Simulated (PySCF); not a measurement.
H3O (SMILES [OH3+]), charge +1, singlet, geometry from GFN2-xTB.

Here is a job for PySCF.
```python
from pyscf import gto, scf, cc

mol = gto.Mole()
mol.atom = '''
    O     0.07094020    0.00288768    0.03133554
    H    -0.02512652    0.80502202   -0.52984156
    H     0.02737561   -0.82471664   -0.49851471
    H    -0.56977067   -0.00340678    0.77767195
'''
mol.basis = 'cc-pvtz'
mol.charge = 1
mol.verbose = 4
mol.max_memory = 1800
mol.build()

mf = scf.RHF(mol)
mf.kernel()

mycc = cc.CCSD(mf, frozen=1)
mycc.kernel()
print('E(CCSD) = %.10f' % mycc.e_tot)
```

### Question
What does this run give for the nuclear repulsion energy, SCF-reference HOMO energy, coupled-cluster correlation energy (without the perturbative part)?

### Answer

| Property | Value |
|---|---|
| nuclear repulsion energy | 13.8848 Eh |
| SCF-reference HOMO energy | -25.92 eV |
| coupled-cluster correlation energy (without the perturbative part) | -0.2658 Eh |
